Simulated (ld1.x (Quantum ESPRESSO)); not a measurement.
**Ranking TM potentials for Pa**

All share these settings but for the change named:

protactinium, norm-conserving Troullier–Martins (Kleinman–Bylander form), made with ld1.x (Quantum ESPRESSO) 7.5 (BLYP, scalar-relativistic). Core [Xe] 4f14 5d10 6s2, reference 5f2 6p6 6d1 7s2 7p0. Waves: 6p (bound): rc 2.25 bohr; 6d (bound): rc 2.80 bohr; 5f (bound): rc 2.00 bohr; 7s (bound): rc 3.70 bohr. Local part: the s channel. Core correction: Bessel-smoothed model core inside 0.90 bohr.

Test errors are all-electron minus pseudo excitation energies from the reference, over 5f2 6p6 6d1 7s1 7p0; 5f2 6p6 6d1 7s0 7p0; 5f2 6p6 6d0 7s0 7p0; 5f1 6p6 6d0 7s0 7p0; 5f3 6p6 6d1 7s0 7p0; 5f2 6p6 6d2 7s0 7p0; 5f2 6p6 6d1 7s0 7p1. None of these files shows a bound ghost.

The base gives 508.8 meV.

Of 9 variants that were run, those that failed, showed a ghost or another fault, or gave nearly equal values are left out.

A variant can come out equal or close to the base, since the largest error may sit in a test that the change hardly touches while other tests move.

Q: Rank these variants by their largest absolute test error, smallest first.
A. wave 7s (bound): rc 3.70 bohr becomes 7s (bound): rc 5.12 bohr
B. wave 7s (bound): rc 3.70 bohr becomes 7s (bound): rc 2.70 bohr
C. wave 7s (bound): rc 3.70 bohr becomes 7s (bound): rc 4.34 bohr
D. wave 7s (bound): rc 3.70 bohr becomes 7s (bound): rc 4.82 bohr
E. wave 7s (bound): rc 3.70 bohr becomes 7s (bound): rc 5.44 bohr

A: B (361.6 meV), C (497.3 meV), D (612.3 meV), A (888.6 meV), E (1110.7 meV).

Cost: 6 timed runs behind this needed 2.8 to 2.9 s of wall time each (median 2.9 s), on one thread (processor not recorded).
